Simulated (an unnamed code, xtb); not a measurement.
## CH2GeKLiO: which of two structures lies lower

Structure I: a singlet given by its coordinates. Structure II: a singlet given by its coordinates. Both are isolated molecules in the gas phase, relaxed with B3LYP-D3(BJ)/def2-SVP.

I (Å):

```csv
atom,x (Å),y (Å),z (Å)
C,1.9155,1.2273,-0.7313
Ge,0.5680,-0.0109,-1.3020
K,0.9888,1.9130,-3.7448
Li,-0.0287,2.1794,-0.4702
O,-0.5388,1.3367,-1.9115
H,1.9413,2.3223,-0.9688
H,2.8162,0.9418,-0.1685
```

Close contacts (Å): C1–Ge2 1.92, C1–Li4 2.18, Ge2–K3 3.14, Ge2–Li4 2.42, Ge2–O5 1.85, K3–Li4 3.44, K3–O5 2.45, Li4–O5 1.75, C1–H6 1.12, C1–H7 1.10, Li4–H6 2.04.

II (Å):

```xyz
7

C     0.3496    2.4909    1.5904
Ge   -1.1061    1.2189    1.4298
K     2.1072    0.3485    1.1564
Li    0.0176    2.5785   -0.4254
O     1.3567    2.7230    0.7485
H    -0.4126    0.7585   -0.0892
H     0.3121    3.1629    2.4800
```

Close contacts (Å): C1–Ge2 1.94, C1–K3 2.80, C1–Li4 2.04, C1–O5 1.33, Ge2–K3 3.34, Ge2–Li4 2.56, K3–Li4 3.44, K3–O5 2.52, Li4–O5 1.79, C1–H7 1.12, Ge2–H6 1.73, K3–H6 2.84, Li4–H6 1.90.

**Question.** Which of the two would you expect CCSD(T)/def2-SVP + ΔMP2/def2-TZVPP electronic energies to favour?

**Answer.** Structure I; the calculation gives E(II) − E(I) = +13.7 kcal/mol.

Level by level:

```
                             level               geometry  E(II) − E(I) (kcal/mol)  departure from the last row (kcal/mol)  job, with rough time for the two
             B3LYP-D3(BJ)/def2-SVP  B3LYP-D3(BJ)/def2-SVP                      +8.1                                    −5.6                optimisation, 66 s
                       HF/def2-SVP  B3LYP-D3(BJ)/def2-SVP                     +10.2                                    −3.5           part of the CCSD(T) run
                      MP2/def2-SVP  B3LYP-D3(BJ)/def2-SVP                     +10.7                                    −3.0           part of the CCSD(T) run
                  CCSD(T)/def2-SVP  B3LYP-D3(BJ)/def2-SVP                      +8.6                                    −5.1                      single point
CCSD(T)/def2-SVP + ΔMP2/def2-TZVPP  B3LYP-D3(BJ)/def2-SVP                     +13.7                                                        single point, 38 s
```

The levels shown agree on the order. The largest departure from CCSD(T)/def2-SVP + ΔMP2/def2-TZVPP is that of B3LYP-D3(BJ)/def2-SVP, 5.6 kcal/mol. Levels run at GFN2-xTB geometries aren't shown. The last row adds to CCSD(T) the change of the MP2 difference between the two basis sets, here +5.1 kcal/mol, a large step that makes the value less sure.

With harmonic frequencies from B3LYP-D3(BJ)/def2-SVP (ideal gas, rigid rotor, one conformer each, 200 K, 1 atm): the zero-point term adds −1.1 kcal/mol; ΔH is +12.4 and ΔG +12.6 kcal/mol.

The correlated steps freeze 16 core orbitals; the filled d shell of Ge is correlated; the last core shell of K and Li is correlated, in a basis made for valence electrons. Programs: unnamed code; the last row on 2 threads of Arm Neoverse V1 on a shared host.

Timing: 12 timed runs behind this (inputs of 7 atoms), on 2 threads of Arm Neoverse V1. The machines were shared, and the unnamed code was a development build.
